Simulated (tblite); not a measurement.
Parent: `[NH2:1][C:2](=[O:3])[Si@H:4]1[CH2:5][CH2:6][O:7]1` with H–N1–C2–O3 4° and 172°, N1–C2–Si4–C5 -73°, C2–Si4–C5–C6 115°, Si4–C5–C6–O7 -8°, C5–C6–O7–Si4 9°, C2–Si4–O7–C6 -128°, C3H7NO2Si.

Structures optimised with GFN2-xTB, isolated species. One conformer each, not checked by frequencies here.

| coordinate of the parent | value |
| --- | --- |
| N1–C2 | 1.350 Å |
| C2=O3 | 1.215 Å |
| C2–Si4 | 1.915 Å |
| Si4–C5 | 1.912 Å |
| C5–C6 | 1.529 Å |
| C6–O7 | 1.431 Å |
| Si4–O7 | 1.667 Å |
| N1–C2–O3 | 122.3° |
| N1–C2–Si4 | 116.0° |
| O3–C2–Si4 | 121.7° |
| C2–Si4–C5 | 123.1° |
| C2–Si4–O7 | 111.2° |
| C5–Si4–O7 | 78.6° |
| Si4–C5–C6 | 83.7° |
| C5–C6–O7 | 100.4° |
| Si4–O7–C6 | 96.3° |

How does the shared frame change in `[NH2:1][C:2](=[O:3])[C@@H:4]1[CH2:5][Si@H:6]([C:7]([NH2:8])=[O:9])[O:10]1` with H–N1–C2–O3 2° and 177°, N1–C2–C4–C5 -119°, C5–Si6–C7–N8 -48°, Si6–C7–N8–H -2° and -178°, C4H8N2O3Si? Atoms pair as N1 = N8, C2 = C7, O3 = O9, Si4 = Si6, C5 = C5, C6 = C4, O7 = O10 (parent first).

```csv
parent,relative,value in the relative,change
N1–C2,N8–C7,1.341 Å,-0.009
C2=O3,C7=O9,1.218 Å,+0.003
C2–Si4,C7–Si6,1.919 Å,+0.004
Si4–C5,Si6–C5,1.916 Å,+0.004
C5–C6,C5–C4,1.535 Å,+0.006
C6–O7,C4–O10,1.423 Å,-0.008
Si4–O7,Si6–O10,1.672 Å,+0.005
N1–C2–O3,N8–C7–O9,123.3°,+1.0
N1–C2–Si4,N8–C7–Si6,116.0°,0.0
O3–C2–Si4,O9–C7–Si6,120.7°,-1.0
C2–Si4–C5,C7–Si6–C5,119.7°,-3.4
C2–Si4–O7,C7–Si6–O10,114.1°,+2.9
C5–Si4–O7,C5–Si6–O10,78.5°,-0.1
Si4–C5–C6,Si6–C5–C4,83.8°,+0.1
C5–C6–O7,C5–C4–O10,100.6°,+0.2
Si4–O7–C6,Si6–O10–C4,96.9°,+0.6
```

Of the parent's bonds, N1–C2 and C6–O7 change most and about equally (-0.009 to -0.008 Å). Bonds of the relative outside the shared frame: N1–C2 1.346, C2=O3 1.215, C2–C4 1.519 Å. Point group C1 → C1.

How does the shared frame change in `[N:1]#[C:2][CH2:3][C@@H:4]1[CH2:5][Si@@H:6]([C:7]([NH2:8])=[O:9])[O:10]1` with C2–C3–C4–C5 -68°, C5–Si6–C7–N8 72°, Si6–C7–N8–H 8° and 177°, C3–C4–C5–Si6 -108°, C4–C5–Si6–C7 -116°, C5–Si6–O10–C4 8°, C3–C4–O10–Si6 110°, C5H8N2O2Si? Atoms pair as N1 = N8, C2 = C7, O3 = O9, Si4 = Si6, C5 = C5, C6 = C4, O7 = O10 (parent first).

```json
{"parent": "N1–C2", "relative": "N8–C7", "value in the relative": "1.349 Å", "change": "-0.001"}
{"parent": "C2=O3", "relative": "C7=O9", "value in the relative": "1.214 Å", "change": "-0.001"}
{"parent": "C2–Si4", "relative": "C7–Si6", "value in the relative": "1.912 Å", "change": "-0.003"}
{"parent": "Si4–C5", "relative": "Si6–C5", "value in the relative": "1.910 Å", "change": "-0.002"}
{"parent": "C5–C6", "relative": "C5–C4", "value in the relative": "1.532 Å", "change": "+0.003"}
{"parent": "C6–O7", "relative": "C4–O10", "value in the relative": "1.431 Å", "change": "0.000"}
{"parent": "Si4–O7", "relative": "Si6–O10", "value in the relative": "1.670 Å", "change": "+0.003"}
{"parent": "N1–C2–O3", "relative": "N8–C7–O9", "value in the relative": "122.5°", "change": "+0.2"}
{"parent": "N1–C2–Si4", "relative": "N8–C7–Si6", "value in the relative": "116.5°", "change": "+0.5"}
{"parent": "O3–C2–Si4", "relative": "O9–C7–Si6", "value in the relative": "121.0°", "change": "-0.7"}
{"parent": "C2–Si4–C5", "relative": "C7–Si6–C5", "value in the relative": "123.1°", "change": "0.0"}
{"parent": "C2–Si4–O7", "relative": "C7–Si6–O10", "value in the relative": "111.7°", "change": "+0.5"}
{"parent": "C5–Si4–O7", "relative": "C5–Si6–O10", "value in the relative": "78.5°", "change": "-0.1"}
{"parent": "Si4–C5–C6", "relative": "Si6–C5–C4", "value in the relative": "83.8°", "change": "+0.1"}
{"parent": "C5–C6–O7", "relative": "C5–C4–O10", "value in the relative": "100.1°", "change": "-0.3"}
{"parent": "Si4–O7–C6", "relative": "Si6–O10–C4", "value in the relative": "96.3°", "change": "0.0"}
```

No shared bond changes by more than 0.004 Å. Bonds of the relative outside the shared frame: N1≡C2 1.143, C2–C3 1.439, C3–C4 1.527 Å. Point group C1 → C1.

How does the shared frame change in `[CH3:1][CH2:2][C@@H:3]1[CH2:4][Si@H:5]([C:6]([NH2:7])=[O:8])[O:9]1` with C1–C2–C3–C4 -73°, C4–Si5–C6–N7 -75°, Si5–C6–N7–H -175° and -8°, C5H11NO2Si? Atoms pair as N1 = N7, C2 = C6, O3 = O8, Si4 = Si5, C5 = C4, C6 = C3, O7 = O9 (parent first).

```json
{"parent": "N1–C2", "relative": "N7–C6", "value in the relative": "1.351 Å", "change": "+0.001"}
{"parent": "C2=O3", "relative": "C6=O8", "value in the relative": "1.215 Å", "change": "0.000"}
{"parent": "C2–Si4", "relative": "C6–Si5", "value in the relative": "1.915 Å", "change": "0.000"}
{"parent": "Si4–C5", "relative": "Si5–C4", "value in the relative": "1.908 Å", "change": "-0.004"}
{"parent": "C5–C6", "relative": "C4–C3", "value in the relative": "1.534 Å", "change": "+0.005"}
{"parent": "C6–O7", "relative": "C3–O9", "value in the relative": "1.440 Å", "change": "+0.009"}
{"parent": "Si4–O7", "relative": "Si5–O9", "value in the relative": "1.663 Å", "change": "-0.004"}
{"parent": "N1–C2–O3", "relative": "N7–C6–O8", "value in the relative": "122.3°", "change": "0.0"}
{"parent": "N1–C2–Si4", "relative": "N7–C6–Si5", "value in the relative": "115.6°", "change": "-0.4"}
{"parent": "O3–C2–Si4", "relative": "O8–C6–Si5", "value in the relative": "122.1°", "change": "+0.4"}
{"parent": "C2–Si4–C5", "relative": "C6–Si5–C4", "value in the relative": "123.0°", "change": "-0.1"}
{"parent": "C2–Si4–O7", "relative": "C6–Si5–O9", "value in the relative": "110.6°", "change": "-0.6"}
{"parent": "C5–Si4–O7", "relative": "C4–Si5–O9", "value in the relative": "78.9°", "change": "+0.3"}
{"parent": "Si4–C5–C6", "relative": "Si5–C4–C3", "value in the relative": "84.0°", "change": "+0.3"}
{"parent": "C5–C6–O7", "relative": "C4–C3–O9", "value in the relative": "99.9°", "change": "-0.5"}
{"parent": "Si4–O7–C6", "relative": "Si5–O9–C3", "value in the relative": "96.5°", "change": "+0.2"}
```

Of the parent's bonds, C6–O7 changes most (+0.009 Å). Bonds of the relative outside the shared frame: C1–C2 1.523, C2–C3 1.519 Å. Point group C1 → C1.

These are computed values.

Time and hardware: 4 timed runs behind this (GFN2-xTB geometry optimisation; inputs of 14 to 20 atoms) took 1.6 to 6.1 s of wall time each, on one thread of Arm Neoverse V1 or Intel Xeon at 2.5 GHz. The hosts were shared with other jobs, which can slow a run.
